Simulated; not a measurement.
Trial structure: C3H9Si (intended: SMILES [CH2][SiH](C)C), reference geometry (rough xTB geometry).

```xyz
13

C     -0.1756     1.8865     0.3263
Si    -0.0901     0.2338    -0.4910
C     -1.4115    -0.9331     0.2517
C      1.6062    -0.5881    -0.1820
H     -0.4689     2.7800    -0.1957
H      0.0362     2.0323     1.3715
H     -0.3178     0.3711    -1.9388
H     -1.3474    -1.9248    -0.1858
H     -2.4120    -0.5535     0.0715
H     -1.2847    -1.0343     1.3259
H      2.3916    -0.0975    -0.7514
H      1.5917    -1.6349    -0.4691
H      1.8822    -0.5374     0.8670
```
Charge 0, spin multiplicity 2.

Level of theory: PBE0/def2-TZVP, unrestricted.

After 51 energy evaluations the energy has fallen by 0.055 eV and the intended bonds are there. The end point (Cs): minimum.

Final geometry:
Distances (Å): C1–Si2 1.847, C1–H5 1.087, C1–H6 1.087, Si2–C3 1.874, Si2–C4 1.874, Si2–H7 1.498, C3–H8 1.093, C3–H9 1.093, C3–H10 1.093, C4–H11 1.093, C4–H12 1.093, C4–H13 1.093; angles (°): Si2–C1–H5 122.9, Si2–C1–H6 122.9, H5–C1–H6 114.1, C1–Si2–C3 110.3, C1–Si2–C4 110.3, C1–Si2–H7 108.7, C3–Si2–C4 111.5, C3–Si2–H7 108.0, C4–Si2–H7 108.0, Si2–C3–H8 110.8, Si2–C3–H9 111.0, Si2–C3–H10 111.1, H8–C3–H9 107.8, H8–C3–H10 108.1, H9–C3–H10 108.0, Si2–C4–H11 111.0, Si2–C4–H12 110.8, Si2–C4–H13 111.1, H11–C4–H12 107.8, H11–C4–H13 108.0, H12–C4–H13 108.1.

At the end point <S²> = 0.75. Bonds are judged by distance (1.2 times the sum of covalent radii, 1.32 for bridging hydrogen, 1.5 where pieces are held stiffly; atoms across a flat four-ring of two O, N, S or halogen bridges, and doubly bridged s-block atoms, are not joined).

The first relaxation and Hessian took about 19 core-minutes (a rough figure).
